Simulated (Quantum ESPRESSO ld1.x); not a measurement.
All-electron atom: Fm23+ in [Xe] 4f14 5d9. Method: Dirac Kohn-Sham, PBEsol, spin-unpolarised, spherical densities, point nucleus; open shells are shared between the two j in proportion to 2j + 1; computed with ld1.x of Quantum ESPRESSO 7.5.

Unscreened Slater integrals over Kohn-Sham orbitals (eV). Large and small components are both included.

| integral | value |
|---|---|
| F0(5d5/2,5d5/2) | 35.558 |
| F2(5d5/2,5d5/2) | 18.903 |
| F4(5d5/2,5d5/2) | 13.059 |
| F0(5d5/2,5d3/2) | 36.037 |
| F2(5d5/2,5d3/2) | 19.120 |
| G2(5d5/2,5d3/2) | 19.033 |
| G4(5d5/2,5d3/2) | 13.152 |
| F0(5d5/2,5p3/2) | 36.912 |
| F2(5d5/2,5p3/2) | 19.589 |
| G1(5d5/2,5p3/2) | 24.778 |
| G3(5d5/2,5p3/2) | 15.801 |
| F0(5d5/2,5p1/2) | 38.592 |
| G3(5d5/2,5p1/2) | 14.440 |
| F0(5d5/2,5s1/2) | 38.916 |
| G2(5d5/2,5s1/2) | 17.221 |
| F0(5d3/2,5d3/2) | 36.547 |
| F2(5d3/2,5d3/2) | 19.397 |
| F0(5d3/2,5p3/2) | 37.470 |
| F2(5d3/2,5p3/2) | 19.957 |
| G1(5d3/2,5p3/2) | 25.336 |
| G3(5d3/2,5p3/2) | 16.186 |
| F0(5d3/2,5p1/2) | 39.274 |
| G1(5d3/2,5p1/2) | 24.169 |
| F0(5d3/2,5s1/2) | 39.621 |
| G2(5d3/2,5s1/2) | 18.473 |
| F0(5p3/2,5p3/2) | 38.499 |
| F2(5p3/2,5p3/2) | 20.733 |
| F0(5p3/2,5p1/2) | 40.502 |
| G2(5p3/2,5p1/2) | 20.021 |
| F0(5p3/2,5s1/2) | 40.890 |
| G1(5p3/2,5s1/2) | 25.573 |
| F0(5p1/2,5p1/2) | 43.080 |
| F0(5p1/2,5s1/2) | 43.572 |
| G1(5p1/2,5s1/2) | 30.055 |
| F0(5s1/2,5s1/2) | 44.090 |

The run behind this took 1.1 s of wall time on one thread (processor not recorded).
